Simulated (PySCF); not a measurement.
HfO2, charge -2, singlet, geometry from GFN2-xTB of the parent state (such geometries of metal compounds can be far from the true shape) (the multiplicity is a formal guess) (core potentials on Hf) (in this run its highest filled SCF level lies above zero, so its values depend strongly on the basis, on diffuse functions most of all); R2SCAN/def2-SV(P) in PySCF.

Here is a job for PySCF.
```python
from pyscf import gto, scf, dft

mol = gto.Mole()
mol.atom = '''
    Hf    0.07930449   -0.00091257    0.09359019
    O     0.87529993    0.28197236   -1.46253691
    O    -1.58904031   -0.27375928    0.62022524
'''
mol.basis = 'def2-sv(p)'
mol.ecp = {'Hf': 'def2-sv(p)'}
mol.charge = -2
mol.verbose = 4
mol.build()

mf = dft.RKS(mol)
mf.xc = 'r2scan'
mf.kernel()
```

The log (banner, timings and long lists left out):

```
PySCF version 2.14.0

[INPUT] verbose = 4
[INPUT] num. atoms = 3
[INPUT] num. electrons = 30
[INPUT] charge = -2
[INPUT] spin (= nelec alpha-beta = 2S) = 0
[INPUT] symmetry False subgroup None
[INPUT] Mole.unit = angstrom
[INPUT] Symbol           X                Y                Z      unit          X                Y                Z       unit  Magmom
[INPUT]  1 Hf     0.079304490000  -0.000912570000   0.093590190000 AA    0.149863766548  -0.001724507369   0.176859827046 Bohr   0.0
[INPUT]  2 O      0.875299930000   0.281972360000  -1.462536910000 AA    1.654077144551   0.532850535097  -2.763794206968 Bohr   0.0
[INPUT]  3 O     -1.589040310000  -0.273759280000   0.620225240000 AA   -3.002850986794  -0.517330063258   1.172055839143 Bohr   0.0

nuclear repulsion = 67.7255686924449
number of shells = 23
number of NR pGTOs = 98
number of NR cGTOs = 53
basis = def2-sv(p)
ecp = {'Hf': 'def2-sv(p)'}

******** <class 'pyscf.dft.rks.RKS'> ********
method = RKS
initial guess = minao
damping factor = 0
level_shift factor = 0
DIIS = <class 'pyscf.scf.diis.CDIIS'>
diis_start_cycle = 1
diis_space = 8
diis_damp = 0
SCF conv_tol = 1e-09
SCF conv_tol_grad = None
SCF max_cycles = 50
direct_scf = True
direct_scf_tol = 1e-13
XC library pyscf.dft.libxc version 7.1.2
    S. Lehtola, C. Steigemann, M. J. T. Oliveira, and M. A. L. Marques,  SoftwareX 7, 1–5 (2018)
XC functionals = r2scan
    J. W. Furness, A. D. Kaplan, J. Ning, J. P. Perdew, and J. Sun,  J. Phys. Chem. Lett. 11, 8208–8215 (2020)
    J. W. Furness, A. D. Kaplan, J. Ning, J. P. Perdew, and J. Sun,  J. Phys. Chem. Lett. 11, 9248–9248 (2020)
    J. W. Furness, A. D. Kaplan, J. Ning, J. P. Perdew, and J. Sun,  J. Phys. Chem. Lett. 11, 8208–8215 (2020)
    J. W. Furness, A. D. Kaplan, J. Ning, J. P. Perdew, and J. Sun,  J. Phys. Chem. Lett. 11, 9248–9248 (2020)
radial grids:
    Treutler-Ahlrichs [JCP 102, 346 (1995); DOI:10.1063/1.469408] (M4) radial grids

becke partition: Becke, JCP 88, 2547 (1988); DOI:10.1063/1.454033
pruning grids: <function nwchem_prune>
grids dens level: 3
symmetrized grids: False
atomic radii adjust function: <function treutler_atomic_radii_adjust>
small_rho_cutoff = 0
Set gradient conv threshold to 3.16228e-05
Initial guess from minao.
tot grids = 51960
init E= -185.627498068566
  HOMO = -0.388626849866732  LUMO = -0.37383421896358  gap/eV = 0.40253
cycle= 1 E= -197.481800290889  delta_E= -11.9  |g|=  1.5  |ddm|=  7.3
  HOMO = 0.466893818248331  LUMO = 0.483693361726402  gap/eV = 0.45714
cycle= 2 E= -188.514456800987  delta_E= 8.97  |g|=  4.5  |ddm|= 8.56
  HOMO = 0.261279357963407  LUMO = 0.31627163762011  gap/eV = 1.49642
cycle= 3 E= -197.948590949742  delta_E= -9.43  |g|= 0.955  |ddm|= 6.75
  HOMO = 0.168817252351364  LUMO = 0.224990212191441  gap/eV = 1.52854
cycle= 4 E= -198.076209711702  delta_E= -0.128  |g|= 0.64  |ddm|= 2.45
  HOMO = 0.200071293667656  LUMO = 0.261363107149747  gap/eV = 1.66784
cycle= 5 E= -198.200266125587  delta_E= -0.124  |g|= 0.0836  |ddm|= 1.95
  HOMO = 0.198147460412045  LUMO = 0.255969810844554  gap/eV = 1.57343
cycle= 6 E= -198.203586263254  delta_E= -0.00332  |g|= 0.0433  |ddm|= 0.467
  HOMO = 0.196272769149061  LUMO = 0.255297884150259  gap/eV = 1.60616
cycle= 7 E= -198.204412111551  delta_E= -0.000826  |g|= 0.0105  |ddm|= 0.13
  HOMO = 0.196603734531099  LUMO = 0.255643050432015  gap/eV = 1.60654
cycle= 8 E= -198.204430588648  delta_E= -1.85e-05  |g|= 0.00527  |ddm|= 0.0215
  HOMO = 0.196582251932988  LUMO = 0.255601849895983  gap/eV = 1.60601
cycle= 9 E= -198.204436039911  delta_E= -5.45e-06  |g|= 0.00311  |ddm|= 0.00598
  HOMO = 0.196494720753805  LUMO = 0.255474615926845  gap/eV = 1.60492
cycle= 10 E= -198.204439403035  delta_E= -3.36e-06  |g|= 0.0002  |ddm|= 0.00829
  HOMO = 0.196483749785596  LUMO = 0.255469237724395  gap/eV = 1.60508
cycle= 11 E= -198.204439426231  delta_E= -2.32e-08  |g|= 2.4e-05  |ddm|= 0.000782
  HOMO = 0.196484443501571  LUMO = 0.255468720296859  gap/eV = 1.60504
cycle= 12 E= -198.204439426243  delta_E= -1.23e-11  |g|= 2.74e-05  |ddm|= 0.000195
  HOMO = 0.196484965414498  LUMO = 0.255469407931905  gap/eV = 1.60505
Extra cycle  E= -198.204439424773  delta_E= 1.47e-09  |g|= 5.96e-05  |ddm|= 0.000295
converged SCF energy = -198.204439424773
```
